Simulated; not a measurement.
Input:

Input:
```yaml
crystal:
  periodic: [false, false, false]
  atoms:
    - {symbol: F, position_ang: [-0.59245173, 1.08365604, 0.04027129]}
    - {symbol: C, position_ang: [0.00000000, -0.00000000, 0.00000000]}
    - {symbol: F, position_ang: [-0.64286993, -1.05424444, -0.04709727]}
    - {symbol: F, position_ang: [1.23532166, -0.02941160, 0.00682598]}
basis:
  gaussian:
    orbitals: def2-TZVPD
hamiltonian:
  xc: {name: LC-wPBE}
total_charge: 1
output: {forces: true}
```

Task: Predict the final energy.

Result: -337.19795 Eh (LC-wPBE/def2-TZVPD). The basis has 157 functions.
